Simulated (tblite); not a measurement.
Species: C4H8NOSi2 (doublet state).
Cartesian coordinates in Å at the GFN2-xTB level; atoms count from 1:
```
atom  x, y, z in Å
O1     3.0596   -1.0444    3.4818
C2     3.2972   -0.8255    2.3174
C3     2.3713   -0.9161    1.2430
C4     1.5986   -1.0138    0.3126
Si5    0.3502   -0.9851   -1.0630
N6    -0.6622    0.4066   -1.0093
C7    -1.6469    0.6735    0.0249
Si8   -3.1400    1.4942   -0.8147
H9     4.3091   -0.5154    1.9790
H10   -0.5282   -2.1447   -0.9012
H11    1.0559   -0.8905   -2.3393
H12   -0.3161    1.2581   -1.4242
H13   -1.9195   -0.2782    0.4810
H14   -1.2249    1.2973    0.8222
H15   -2.8404    2.8384   -1.2997
H16   -3.7713    0.6545   -1.8220
```

Structure optimised with GFN2-xTB, isolated species. This method treats the open shell by occupation alone, without spin polarisation.

Take the most abundant isotopes and a rigid rotor. The values belong to one conformer with, in the numbering `[O:1]=[CH:2][C:3]#[C:4][SiH2:5][NH:6][CH2:7][SiH2:8]`, C4–Si5–N6–C7 -68°, Si5–N6–C7–Si8 -143°, N6–C7–Si8–H -69° and 61°.

Task: What are A, B and C (cm⁻¹)?

Result: Ia = 172.71, Ib = 1099.39, Ic = 1236.86 u·Å²; 505379 MHz·u·Å²/I gives 2926, 459.7 and 408.6 MHz, that is A = 0.09760, B = 0.01533, C = 0.01363 cm⁻¹.

Task: Classify the top.

Result: A near-prolate asymmetric top: κ = (2 × 459.7 − 2926 − 408.6)/(2926 − 408.6) = -0.96.

Task: What does the inertial defect say?

Result: Not planar: Δ = Ic − Ia − Ib = -35.24 u·Å². For a rigid frame Δ = −2 Σ m c², so Σ m c² = 17.62 u·Å² lies off the ab plane: 10.52 from hydrogen and 7.10 from heavier atoms. The atom farthest from that plane is 1.62 Å away.

Task: Give the other two planar moments, Paa and Pbb, and the rms extents of the mass along the axes.

Result: Paa = Σ m a² = (Ib + Ic − Ia)/2 = 1081.77 and Pbb = Σ m b² = (Ia + Ic − Ib)/2 = 155.09 u·Å². With the mass M = 142.01 u, the rms extents √(P/M) along a, b and c are 2.76, 1.05, 0.35 Å.

Task: Where do the levels up to J = 2 lie, in MHz?

Result: Above 0(0,0):
J = 1: 1(0,1) 868, 1(1,1) 3335, 1(1,0) 3386
J = 2: 2(0,2) 2604, 2(1,2) 5020, 2(1,1) 5173, 2(2,1) 12573, 2(2,0) 12574
The levels of one J sum to (2J + 1)J(J + 1)(A + B + C)/3.

For this open shell read J as N, the rotation without spin; fine and hyperfine splittings come on top. Its GFN2-xTB frequencies are all real (lowest 22 cm⁻¹). These are rigid-rotor constants of the computed structure; measured ground-state constants (B0) also hold zero-point vibration.

Wall-clock times with 16 atoms in the input: GFN2-xTB harmonic vibrations run, 0.6 s; GFN2-xTB geometry optimisation, 1 s. They ran on one thread of Arm Neoverse V2. Each time covers all that its run computed. The hosts were shared, so the times are rough.
